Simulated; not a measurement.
Reactions of C₂H₉BO₂Si, SMILES `COB(C)O[SiH3]`.

Computed with an electronic-structure code on PBE0-D4/def2-TZVP structures; ΔE is electronic, products minus reactants. CCSD(T)/CBS adds triple-zeta CCSD(T) − MP2 to the extrapolated MP2 energy (def2 sets, frozen cores). This one scheme is used for every species, atoms too. Functionals use def2-TZVPP. Open shells (•) are unrestricted, without spin–orbit coupling. Spin–orbit coupling would lower the free atoms: a little for B, C, O, Si. def2 core potentials past Kr. Bonds to Br, Ga, Mo, Zn are less sure, by a few kJ/mol each and by 10 to 20 or more in all where they break to atoms, as the def2 sets lack core-valence functions. Scalar relativity is left out up to krypton. One conformer a species, not always the lowest.

```json
{"reaction": "`COB(C)O[SiH3]` + NH₃ → `COB(N)O[SiH3]` + CH₄", "CCSD(T)/CBS(def2) (kJ/mol)": "-89"}
{"reaction": "`COB(C)O[SiH3]` + H–F → `COB(C)F` + silanol", "CCSD(T)/CBS(def2) (kJ/mol)": "-7"}
{"reaction": "`COB(C)O[SiH3]` + `CC1=CN1` → `[SiH3]C1=CN1` + `COB(C)OC`", "CCSD(T)/CBS(def2) (kJ/mol)": "?"}
{"reaction": "`COB(C)O[SiH3]` + `C[O][Ga]([OH])[Br]` → `COB(C)OC` + `[OH][Ga]([Br])[O][SiH3]`", "CCSD(T)/CBS(def2) (kJ/mol)": "?"}
{"reaction": "`COB(C)O[SiH3]` + `N=[C](F)[AlH2]` → `CO[B](C)[AlH2]` + `N=C(F)O[SiH3]`", "CCSD(T)/CBS(def2) (kJ/mol)": "?"}
{"reaction": "`COB(C)O[SiH3]` + `[NH2][Zn][OH]` → `[NH2][Zn][O][SiH3]` + `COB(C)O`", "CCSD(T)/CBS(def2) (kJ/mol)": "-21"}
{"reaction": "`COB(C)O[SiH3]` + H₂O → `COB(O)O[SiH3]` + CH₄", "CCSD(T)/CBS(def2) (kJ/mol)": "-108"}
{"reaction": "`COB(C)O[SiH3]` → B• + 2 C• + 9 H• + 2 O• + Si•", "CCSD(T)/CBS(def2) (kJ/mol)": "5880"}
{"reaction": "`COB(C)O[SiH3]` + `[O]=[Mo](=[O])([OH])[Cl]` → `COB(O)O[SiH3]` + `[CH3][Mo](=[O])(=[O])[Cl]`", "CCSD(T)/CBS(def2) (kJ/mol)": "-11"}
{"reaction": "`COB(C)O[SiH3]` + H₂ → `CBOC` + silanol", "CCSD(T)/CBS(def2) (kJ/mol)": "113"}
```

Question: Fill in the missing values. (An estimate is asked.)

Answer: The calculation gave: `COB(C)O[SiH3]` + `CC1=CN1` → `[SiH3]C1=CN1` + `COB(C)OC`: +142.0 kJ/mol; `COB(C)O[SiH3]` + `C[O][Ga]([OH])[Br]` → `COB(C)OC` + `[OH][Ga]([Br])[O][SiH3]`: -16.3 kJ/mol; `COB(C)O[SiH3]` + `N=[C](F)[AlH2]` → `CO[B](C)[AlH2]` + `N=C(F)O[SiH3]`: +218.1 kJ/mol.

Largest T1 diagnostic: 0.025, for `[CH3][Mo](=[O])(=[O])[Cl]`.

Wall times of runs on species here (2 to 15 atoms): PBE0-D4/def2-TZVPP single point (24 runs), 0.05 to 17 s each on 2 to 4 threads, plus one NVIDIA H100 GPU for 4 of the runs; CCSD(T)/def2-TZVPP single point (22 runs), 0.1 s to 3.3 min each on 2 to 4 threads, plus one NVIDIA H100 GPU for 7 of the runs; PBE0-D4/def2-TZVP relaxation (24 runs), 0.15 s to 2.1 min each on 2 to 4 threads, plus one NVIDIA H100 GPU for 6 of the runs; PBE0-D4/def2-TZVP vibrational analysis (18 runs), 0.15 s to 9.2 min each on 2 to 4 threads, plus one NVIDIA H100 GPU for 2 of the runs. They ran on various AMD EPYC, Arm Neoverse and Intel Xeon processors (where recorded). Some hosts and some GPUs were shared, and the program was a development build.
